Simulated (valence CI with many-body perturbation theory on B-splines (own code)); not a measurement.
## Fm³⁷⁺ in brief

Level of theory: configuration interaction combined with many-body perturbation theory (CI+MBPT): three valence electrons over a frozen Dirac-Fock core [Kr] 4d10 4f14, radial functions for each j: 11 s, 11 p, 10 d, 8 f, 5 g, 2 h, with the one-electron correlation potential Σ1 (screened to all orders), the two-electron term Σ2, the three-electron term Σ3, Breit, model QED; selected single and double excitations, second order for the rest, scaled by the run's own slope (own B-spline code, finite nucleus).

The last digits are not significant, and no measured levels were compared; by estimate large intervals hold to a few tenths of a per cent, small ones and those within an open d or f shell to about a per cent. The list stops below the first excitations out of the core.

Levels are named by their leading jj configuration (3d3/2^4 stands for four electrons in 3d with j = 3/2), which in mixed levels can hold well under half, so a name can repeat and another be missing.

Rates and lifetimes use the calculated energies. Strong lines usually hold to 10 to 20 %, long lifetimes can be off by a factor of two.

Task: What is the ground level?

Result: (5s^2 5p1/2) J=1/2, composition 100 % 5s2.5p 2P°, g = 0.661.

Task: Among levels below 255.86 eV, which E1 lines absorb most strongly from the ground level?

Result: to (5s 5p1/2 5p3/2) J=3/2 at 5.756 nm, f = 0.799; to (5s 5p1/2 5p3/2) J=1/2 at 5.737 nm, f = 0.624; to (5s 5p1/2^2) J=1/2 at 14.63 nm, f = 0.128.

Task: Name the longest-lived excited levels whose lifetime is computed, and their main decay.

Result: (5s^2 5p3/2) J=3/2 at 126.35 eV lives 43.6 ns, mostly by E1 to (5s 5p1/2^2) J=1/2.

Task: How well does LS coupling describe the low levels?

Result: Among the lowest 7 levels the leading LS term, summed over configurations, holds 76 % on average. For single configurations the figures are 76 % in LS and 99 % in jj coupling. Terms mix most in the J = 1/2 level at 84.76 eV, where the leading one holds 52 %.

Task: Where does the other parity begin?

Result: At (5s 5p1/2^2) J=1/2, 84.76 eV.

Time and hardware: the run behind this took 1.7 min of wall time on one thread of Arm Neoverse V1. The host was shared with other jobs, which can slow a run.
